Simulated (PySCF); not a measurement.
C₃H₉BO.
Z-matrix (Å and degrees, GFN2-xTB geometry), rows numbered from 1:
```
C 
C   1  1.5336
B   2  1.5987  1  112.65
C   3  1.5948  2  121.18  1   -69.20
O   3  1.3377  2  116.64  1   111.33
H   1  1.0883  2  110.73  3  -179.80
H   1  1.0876  2  110.78  3    59.99
H   1  1.0875  2  110.30  3   -59.87
H   2  1.0922  1  108.06  3  -122.19
H   2  1.0911  1  108.40  3   122.16
H   4  1.0890  3  110.09  2   -72.44
H   4  1.0868  3  112.08  2    45.63
H   4  1.0896  3  113.16  2   167.59
H   5  0.9585  3  117.31  2  -179.46
```

The closed-shell ground state was solved at several levels (PySCF, density fitting, gas phase, non-relativistic).

```csv
level,basis functions,HOMO (eV),LUMO (eV),gap (eV),dipole (D)
CAM-B3LYP/def2-SVPD,175,-9.40,0.70,10.10,1.40
PBE0/pcSseg-1,130,-7.95,0.65,8.60,1.47
```

Estimate the row for B3LYP/pcJ-1, a basis of 225 functions; the other rows only guide the guess.

HOMO -7.74 eV, LUMO 0.41 eV, gap 8.15 eV, dipole 1.49 D.

Over all these levels, which gives the widest orbital gap and which the narrowest?

CAM-B3LYP/def2-SVPD (range-separated hybrid) has the widest, 10.10 eV, and B3LYP/pcJ-1 (global hybrid, 20 % exact exchange) the narrowest, 8.15 eV. Functional and basis both differ between the two, so the spread mixes both effects.

How far do the dipole and the HOMO energy spread over the levels?

The dipole runs from 1.40 to 1.49 D (mean 1.45 D) and the HOMO from -9.40 to -7.74 eV.

One conformer stands for the species.

Wall time of the runs with 14 atoms in the input: PBE0/pcSseg-1 NMR shielding, 8.9 s on one thread (processor not recorded); B3LYP/pcJ-1 indirect spin-spin coupling, 24 s on one thread (processor not recorded); TDDFT CAM-B3LYP/def2-SVPD, 43 s on one thread of AMD EPYC. This isn't a like-for-like benchmark. Some hosts were shared, so the times are rough.
